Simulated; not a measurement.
A set of 12 reactions (hydrogenolysis), with CCSD(T)/CBS values in kJ/mol:

```csv
reaction,ΔE
`NC(O)(F)[SiH2]O` + H₂ → `NC(F)[SiH2]O` + H₂O,-64.2
`CCC#CCC` + H₂ → `CC#CCC` + CH₄,-68.4
`FC1C=C1` + H₂ → `C1=CC1` + H–F,-71.4
`C[Si]F` + H₂ → `F[SiH]` + CH₄,-9.3
`C[CH](C)[InH][CH](C)C` + H₂ → `C[CH2][InH][CH](C)C` + CH₄,-71.2
`[Cl][GeH2][SiH2]Br` + H₂ → `[Cl][GeH3]` + `[SiH3]Br`,-3.3
`C=[CH][GaH][F]` + H₂ → `C=[CH][GaH2]` + H–F,81.6
`O[Si]([SiH3])([SiH3])Cl` + H₂ → `O[SiH]([SiH3])Cl` + SiH₄,-21.2
`C[SiH2][NH][SnH3]` + H₂ → `C[SiH3]` + `[NH2][SnH3]`,46.1
`[F][In]([F])[SeH]` + H₂ → H₂Se + `[F][InH][F]`,83.5
`C[O][AlH][SeH]` + H₂ → `C[O][AlH2]` + H₂Se,109.3
`FCC(Br)I` + H₂ → `FCCI` + HBr,-87.9
```

Isolated molecules relaxed with PBE0-D4/def2-TZVP; ΔE leaves out vibrations. CCSD(T)/CBS is the MP2 limit (def2-TZVPP, def2-QZVPP) plus CCSD(T) − MP2 in def2-TZVPP, frozen cores. Small cases extrapolate CCSD(T) itself. Functionals use def2-TZVPP. B3LYP here is the variant with VWN-RPA as its local correlation; programs differ in this. Elements past krypton have def2 core potentials. For Br, Ga, Ge, I, In, Se, Sn outer-core shells are correlated without core-valence functions, which leaves a few kJ/mol of doubt a bond. Scalar relativity is left out up to krypton. One conformer a species, not always the lowest.

**Question.** Give the mean, mean absolute and largest difference (level minus CCSD(T)/CBS, kJ/mol) for: PBE-D4, PBE0-D4, B3LYP-D4, ωB97M-V, r2SCAN, HF/def2-TZVPP, SCS-MP2/def2-TZVPP, CCSD/def2-TZVPP, CCSD(T)/def2-TZVPP, HF/def2-QZVPP, MP2/def2-QZVPP, SCS-MP2/def2-QZVPP, HF/CBS(def2), MP2/CBS(def2). (Best estimate.)

**Answer.** The calculation gave: 
```json
{"level": "PBE-D4", "mean": "4.3", "mean absolute": "7.1", "largest": "17.0"}
{"level": "PBE0-D4", "mean": "-0.2", "mean absolute": "4.9", "largest": "9.5"}
{"level": "B3LYP-D4", "mean": "-0.2", "mean absolute": "5.2", "largest": "14.3"}
{"level": "ωB97M-V", "mean": "-1.5", "mean absolute": "5.6", "largest": "12.3"}
{"level": "r2SCAN", "mean": "2.3", "mean absolute": "6.4", "largest": "19.0"}
{"level": "HF/def2-TZVPP", "mean": "-20.4", "mean absolute": "21.1", "largest": "-36.9"}
{"level": "SCS-MP2/def2-TZVPP", "mean": "-2.4", "mean absolute": "4.1", "largest": "-11.3"}
{"level": "CCSD/def2-TZVPP", "mean": "-7.0", "mean absolute": "7.0", "largest": "-11.8"}
{"level": "CCSD(T)/def2-TZVPP", "mean": "-2.5", "mean absolute": "3.8", "largest": "-7.5"}
{"level": "HF/def2-QZVPP", "mean": "-20.5", "mean absolute": "21.5", "largest": "-37.4"}
{"level": "MP2/def2-QZVPP", "mean": "3.7", "mean absolute": "4.4", "largest": "9.2"}
{"level": "SCS-MP2/def2-QZVPP", "mean": "-1.3", "mean absolute": "2.9", "largest": "-8.9"}
{"level": "HF/CBS(def2)", "mean": "-20.5", "mean absolute": "21.5", "largest": "-37.5"}
{"level": "MP2/CBS(def2)", "mean": "4.8", "mean absolute": "5.6", "largest": "10.8"}
```

The largest T1 diagnostic in the set is 0.017, for `[F][InH][F]` (customary mark 0.02).

CCSD(T)/CBS is a level of theory with its own doubt, and the functionals carry their triple-zeta basis error, so these figures describe this set and don't rank the functionals.

Wall-clock times of runs on species here (2 to 22 atoms): PBE-D4/def2-TZVPP single point (33 runs), 0.1 to 8.5 s each on 2 to 4 threads, plus one NVIDIA H100 GPU for 3 of the runs; B3LYP-D4/def2-TZVPP single point (33 runs), 0.1 to 20 s each on 2 to 4 threads, plus one NVIDIA H100 GPU for 3 of the runs; CCSD(T)/def2-QZVPP single point (11 runs), 0.15 s to 2 min each on 2 to 4 threads, plus one NVIDIA H100 GPU for one of the runs; wB97M-V/def2-TZVPP single point (33 runs), 0.15 to 68 s each on 2 to 4 threads, plus one NVIDIA H100 GPU for 3 of the runs; PBE0-D4/def2-TZVP relaxation (33 runs), 0.15 s to 1.8 min each on 2 to 4 threads, plus one NVIDIA H100 GPU for 5 of the runs; PBE0-D4/def2-TZVP vibrational analysis (27 runs), 0.15 s to 3.6 min each on 2 to 4 threads, plus one NVIDIA H100 GPU for 3 of the runs. They ran on various AMD EPYC, Arm Neoverse and Intel Xeon processors (where recorded). Some hosts and some GPUs were shared, and the program was a development build.
